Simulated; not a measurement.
The geometry has C3v symmetry (within 0.05 Å) and had no frequency check at the DFT level, so a distortion to lower symmetry isn't ruled out.

B3LYP has the VWN-RPA correlation part, as in Gaussian. 

## SeSi28H36 (central Si replaced) (charge 0, multiplicity 1)

All values below come from B3LYP-D3(BJ)/def2-SVP // PBE-D3(BJ)/def2-SVP.

```yaml
HOMO: -4.18 eV
dipole_moment: 3.62 D
LUMO: -2.36 eV
HOMO–LUMO gap: 1.82 eV
total_energy: -10527.2817 Ha
cost: about 18 core-minutes (a rough figure)
```

```xyz
65

Se    -0.0236     0.0239    -0.0231
Si    -1.3353    -1.4576     1.4577
Si    -1.7464     1.7477    -1.7473
Si     1.4569    -1.4572    -1.3351
Si     1.4587     1.3340     1.4587
Si    -2.6947    -2.6789    -0.0263
Si    -2.8884     0.0849    -2.8896
Si    -2.6933     0.0264     2.6804
Si    -2.8879     2.8891    -0.0835
Si    -0.0267    -2.6797    -2.6937
Si     0.0627    -2.7877     2.7862
Si    -0.0827     2.8900    -2.8879
Si    -0.0249     2.6932     2.6806
Si     2.7861    -2.7865     0.0631
Si     2.6795     0.0262    -2.6940
Si     2.7869    -0.0648     2.7881
Si     2.6816     2.6921    -0.0250
Si    -4.0608    -1.4184    -1.4910
Si    -4.0600     1.4907     1.4203
Si    -1.4588    -4.0793    -1.4577
Si    -1.4900    -1.4192    -4.0611
Si    -1.4553     1.4561     4.0806
Si    -1.4897     4.0601     1.4213
Si     1.5175    -4.1421     1.5172
Si     1.5186    -1.5210     4.1417
Si     1.4203     1.4914    -4.0606
Si     1.4216     4.0600    -1.4883
Si     4.1413    -1.5198     1.5193
Si     4.0807     1.4554    -1.4567
H     -3.5926    -3.5133     0.8611
H     -3.9124     0.5345    -3.9137
H     -3.5908    -0.8611     3.5152
H     -3.9117     3.9137    -0.5325
H      0.8612    -3.5147    -3.5906
H     -0.8000    -3.6671     3.6650
H     -0.5314     3.9153    -3.9111
H      0.8628     3.5907     3.5152
H      3.6652    -3.6653    -0.7999
H      3.5136    -0.8620    -3.5914
H      3.6662     0.7970     3.6679
H      3.5167     3.5892     0.8626
H     -4.6726    -2.4599    -2.4016
H     -5.1911    -0.7711    -0.7389
H     -5.1902     0.7379     0.7737
H     -4.6718     2.4018     2.4614
H     -2.4252    -4.7206    -2.4243
H     -0.7280    -5.1713    -0.7264
H     -2.4008    -2.4603    -4.6734
H     -0.7368    -0.7725    -5.1911
H     -2.4205     2.4219     4.7251
H     -0.7229     0.7228     5.1702
H     -2.4009     4.6702     2.4633
H     -0.7376     5.1916     0.7760
H      0.7957    -5.2453     0.7947
H      2.4879    -4.7741     2.4875
H      0.7977    -0.8009     5.2470
H      2.4895    -2.4928     4.7709
H      0.7731     0.7394    -5.1910
H      2.4621     2.4019    -4.6721
H      0.7755     5.1899    -0.7346
H      2.4632     4.6722    -2.3987
H      4.7714    -2.4916     2.4895
H      5.2458    -0.7985     0.7983
H      5.1710     0.7220    -0.7254
H      4.7242     2.4216    -2.4221
```
